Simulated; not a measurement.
A geometry optimisation was started from the structure below. [AlHCl]+, start shape: bent 120.

```xyz
3

Al     0.2121     0.0000    -0.6469
H      1.5745     0.0000     0.1397
Cl    -1.7867     0.0000     0.5071
```
Charge +1, spin multiplicity 1.

Does this structure survive relaxation with Hartree-Fock/6-31G, restricted as run, and what comes out?

After 7 energy evaluations the energy has fallen by 23.9 kcal/mol and the intended bonds are there, in a shape that is linear. The end point (C∞v): minimum.

Final geometry:
Distances (Å): Al1–H2 1.551, Al1–Cl3 2.105; angles (°): H2–Al1–Cl3 180.0.

Bonds are judged by distance (1.2 times the sum of covalent radii, 1.32 for bridging hydrogen, 1.5 where pieces are held stiffly; atoms across a flat four-ring of two O, N, S or halogen bridges, and doubly bridged s-block atoms, are not joined).
